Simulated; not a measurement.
Consider the redistribution: `[F][AlH][CH2][SiH2]S` + `OB(Cl)O[SiH3]` → `O[B](O[SiH3])[AlH][F]` + `S[SiH2]CCl`.

Isolated molecules relaxed with PBE0-D4/def2-TZVP; ΔE leaves out vibrations. CCSD(T)/CBS is the MP2 limit (def2-TZVPP, def2-QZVPP) plus CCSD(T) − MP2 in def2-TZVPP, frozen cores. DFT in def2-TZVPP. B3LYP here is the variant with VWN-RPA as its local correlation; programs differ in this. Each species was taken in one conformer, which may not be the lowest. Close contacts that the SMILES don't draw, and that count in the energies: S···Al 2.56 Å in `[F][AlH][CH2][SiH2]S`.

Question: Is it downhill or uphill in electronic energy at CCSD(T)/CBS, and by how much? (An estimate is asked.)

Answer: The calculation gave: Uphill: ΔE = +59.4 kcal/mol.

Question: What do these levels give: PBE-D4, r2SCAN-D4, PBE0-D4, r2SCAN, PBE0, B3LYP, HF/def2-TZVPP, MP2/def2-TZVPP, CCSD/def2-TZVPP, CCSD(T)/def2-TZVPP, HF/def2-QZVPP, SCS-MP2/def2-QZVPP? (An estimate is asked.)

Answer: the program gave: PBE-D4 57.5, r2SCAN-D4 62.3, PBE0-D4 60.2, r2SCAN 62.1, PBE0 59.5, B3LYP 56.0, HF/def2-TZVPP 57.8, MP2/def2-TZVPP 62.6, CCSD/def2-TZVPP 59.4, CCSD(T)/def2-TZVPP 59.6, HF/def2-QZVPP 57.6, SCS-MP2/def2-QZVPP 59.7 kcal/mol.

Largest T1 diagnostic among the species: 0.014.

In def2-TZVPP, CCSD(T) changes the Hartree–Fock value by +1.8 kcal/mol (the triples alone add +0.2 kcal/mol) and MP2 changes it by +4.8 kcal/mol. The D4 term adds +1.5 kcal/mol with B3LYP and +0.7 kcal/mol with PBE0; it sums over pairs of atoms, weighted by their polarisabilities, and B3LYP, whose exchange is more repulsive, gets the larger term. From PBE to PBE0 (25 % exact exchange), in def2-TZVPP and without D4, ΔE moves by +2.8 kcal/mol.

Wall-clock times of runs on species here (9 to 11 atoms): PBE-D4/def2-TZVPP single point (4 runs), 1.7 to 2.5 s each; r2SCAN-D4/def2-TZVPP single point (4 runs), 2.8 to 4.6 s each; PBE0-D4/def2-TZVP relaxation (4 runs), 22 to 37 s each; PBE0-D4/def2-TZVP vibrational analysis (3 runs), 87 s to 2.1 min each. They ran on 2 to 4 threads of Intel Xeon Platinum 8375C or Intel Xeon Platinum 8488C (where recorded). Some hosts were shared with other jobs. The program was a development build.
